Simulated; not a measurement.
Ideal-gas functions of CH₄O₂SSi, SMILES `O=C(S)O[SiH3]` at 500 K and 1 bar, from a frequency run at PBE0-D4/def2-TZVP.

Molar mass 108.19 g/mol, point group Cs (symmetry number 1), electronic degeneracy 1, moments of inertia 54.707, 298.309, 346.966 u Å². Harmonic wavenumbers (cm⁻¹, unscaled): 98, 138, 185, 312, 343, 462, 665, 669, 731, 789, 879, 919, 942, 945, 955, 1240, 1788, 2264, 2274, 2279, 2726.

Use S(trans) = R[1.5 ln M + 2.5 ln T − 1.1517]; rotational temperatures θ = 24.2544 K / I; S(rot) = R[ln(√π/σ · √(T³/θAθBθC)) + 1.5]; for each mode x = 1.438777 ν̃/T, S = R[x/(eˣ − 1) − ln(1 − e⁻ˣ)] and H = RT x/(eˣ − 1); 1 cm⁻¹ = 0.0119627 kJ/mol; R = 8.31446 J/(mol·K).

By hand: the entropy, in J/(mol·K).

Translation 178.0. Rotation: θ = 0.4434, 0.0813, 0.0699 K, giving 119.6. Vibration, mode by mode: 18.87, 16.05, 13.65, 9.48, 8.75, 6.53, 4.08, 4.04, 3.51, 3.08, 2.51, 2.29, 2.18, 2.16, 2.11, 1.10, 0.30, 0.09, 0.09, 0.09, 0.03, in all 101.0. Electronic 0.0. Sum 398.6 J/(mol·K).

By hand: H − E and G − E in kJ/mol, counted from the electronic energy.

Zero-point energy ½ × 21603 × 0.0119627 = 129.2; thermal vibration 27.0; translation, rotation and pV give 4 RT = 16.6. H − E = 172.8 kJ/mol, and G − E = 172.8 − 500 × 398.6/1000 = -26.5 kJ/mol.

Vibration gives 25 % of the entropy, 34.9 J/(mol·K) of it from the modes under 150 cm⁻¹: soft modes count most, and the harmonic formula is weakest for them. The sum counts one conformer and one mirror image; others add a mixing term.

Wall times of runs on this molecule (9 atoms): PBE0-D4/def2-TZVP relaxation, 23 s; PBE0-D4/def2-TZVP vibrational analysis, 92 s. They ran on 4 threads of Arm Neoverse V2. The hosts were shared with other jobs. The program was a development build.
